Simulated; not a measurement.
The numbers below are computed, except where a source is named.
All-electron atom: At24+ in [Kr] 4d9 4f14 5s1 5d1 (not the ground configuration).

Code: a radial shooting solver on a logarithmic mesh with Libxc functionals. Model: scalar-relativistic Kohn-Sham, Wu-Cohen GGA, spin-polarised, spherical densities, point nucleus; open shells are filled with parallel spins first (spin-orbit coupling, left out, can overturn this in heavy ions).

Energy parts (eV):
part                       energy
total                  -615259.10
kinetic                 704209.40
electron-nucleus      -1503093.02
Hartree                 194101.16
exchange-correlation    -10476.64

Orbitals (lengths in bohr, moments of r in powers of bohr; <r^-3> diverges for s and p1/2; r(max) is where P^2 peaks):
| orbital | occ. | eigenvalue (eV) | <r^-3> | r(max) |
|---|---|---|---|---|
| 1s up | 1 | -96600.53 | - | 0.009293 |
| 1s down | 1 | -96600.14 | - | 0.009293 |
| 2s up | 1 | -18044.45 | - | 0.05429 |
| 2s down | 1 | -18042.99 | - | 0.05429 |
| 2p up | 3 | -15441.73 | 34230 | 0.04554 |
| 2p down | 3 | -15440.47 | 34230 | 0.04554 |
| 3s up | 1 | -4875.508 | - | 0.1531 |
| 3s down | 1 | -4874.730 | - | 0.1531 |
| 3p up | 3 | -4136.896 | 8076 | 0.1540 |
| 3p down | 3 | -4136.067 | 8076 | 0.1540 |
| 3d up | 5 | -3421.530 | 958.0 | 0.1254 |
| 3d down | 5 | -3420.343 | 957.9 | 0.1254 |
| 4s up | 1 | -1611.522 | - | 0.3418 |
| 4s down | 1 | -1609.024 | - | 0.3418 |
| 4p up | 3 | -1366.854 | 2081 | 0.3613 |
| 4p down | 3 | -1364.297 | 2082 | 0.3613 |
| 4d up | 5 | -1095.774 | 223.9 | 0.3645 |
| 4d down | 4 | -1093.046 | 224.3 | 0.3645 |
| 4f up | 7 | -799.4840 | 49.15 | 0.3203 |
| 4f down | 7 | -796.8571 | 49.37 | 0.3200 |
| 5s up | 1 | -732.7525 | - | 0.6943 |
| 5s down | 0 | -726.7455 | - | 0.6924 |
| 5d up | 1 | -543.5124 | 65.73 | 0.8129 |
| 5d down | 0 | -537.2979 | 65.65 | 0.8127 |

The highest occupied level is 5d up at -543.51 eV. The configuration is held as typed, so some empty levels lie below it. Summed over all electrons, <r^2> = 7.356 bohr^2, which gives a Langevin (diamagnetic) susceptibility term of -5.83 x 10^-6 cm^3/mol. The density falls to 0.001 e/bohr^3 at r = 1.63 bohr.

Run time: the calculation behind this needed 0.36 s of wall time on one thread (processor not recorded).
